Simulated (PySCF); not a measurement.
C₆H₁₄N (doublet state).
Cartesian coordinates in Å at the GFN2-xTB level; atoms count from 1:
```
atom  x, y, z in Å
C1    -0.107   -0.108    1.535
C2    -0.129    0.003    0.064
C3    -0.559    1.405   -0.372
C4     1.254   -0.370   -0.524
C5     2.371    0.554   -0.058
C6    -1.151   -1.026   -0.506
N7    -2.480   -0.744    0.004
H8    -0.475    0.682    2.160
H9     0.249   -1.008    2.001
H10   -0.422    1.529   -1.443
H11   -1.611    1.542   -0.140
H12    0.020    2.164    0.147
H13    1.491   -1.393   -0.222
H14    1.191   -0.350   -1.614
H15    2.388    0.604    1.029
H16    2.237    1.559   -0.449
H17    3.333    0.181   -0.405
H18   -0.796   -2.040   -0.259
H19   -1.185   -0.933   -1.595
H20   -2.477   -0.827    1.017
H21   -3.151   -1.406   -0.369
```

The hyperfine couplings belong to this conformer and change with its torsions.

The species is `[CH2][C@@](C)(CC)CN` [radical].

Computed with UKS B3LYP, pcH-1 on C H N, non-relativistic, mean-field spin-orbit, GIAO (PySCF). One conformer (not necessarily the lowest) at the GFN2-xTB geometry, without solvent, vibrations or thermal averaging. The geometry wasn't refined by DFT: couplings that depend on bond lengths, twists or pyramidal angles can differ widely from those at the functional's own minimum. No stability test was run, so a lower SCF solution isn't excluded.

(1) The isotropic 13C couplings are +87.5, +59.1, +42.2, -30.7, +4.3, +1.9 MHz. Assign them to C1; C2; C3; C4; C5; C6.

## Answers

(1) 
```csv
site,a_iso (MHz),ρ(0) (bohr⁻³),position,distance from C1 (Å),spin population,largest |T| (MHz)
C1,+87.5,+0.0779,largest spin population,0.00,+1.07,160.0
C2,-30.7,-0.0273,1 bond from C1,1.48,-0.08,1.9
C3,+1.9,+0.0017,2 bonds from C1,2.48,0.00,1.9
C4,+42.2,+0.0375,2 bonds from C1,2.48,+0.03,7.7
C5,+4.3,+0.0038,3 bonds from C1,3.02,+0.01,2.1
C6,+59.1,+0.0525,2 bonds from C1,2.47,+0.04,10.2
```

ρ(0) is the spin density at the nucleus and T the dipolar tensor; entries for several nuclei are means. The largest Mulliken spin populations are on C1 (+1.07) and C2 (-0.08). No atom but C1 exceeds +0.15. The positive populations add up to 1.18 and the negative ones to -0.18, together 2S = 1. The angles at C1 add up to 360.0°, so it is planar; its axial dipolar tensor and the negative couplings of its protons fit spin in a p orbital normal to that plane.

Examples of negative spin density at the nucleus (bohr⁻³): C2 (-0.0273) and H8/H9 (-0.0141).

Nuclei that the bonding pattern makes equivalent are averaged, as if the motion that swaps them (rotation, inversion, ring flip) were fast.

The PySCF run behind this (21 atoms in its input) took 83 s on one thread of Intel Xeon at 2.6 GHz, with a peak memory of 1 GiB. The host was shared with other jobs, which can slow a run.
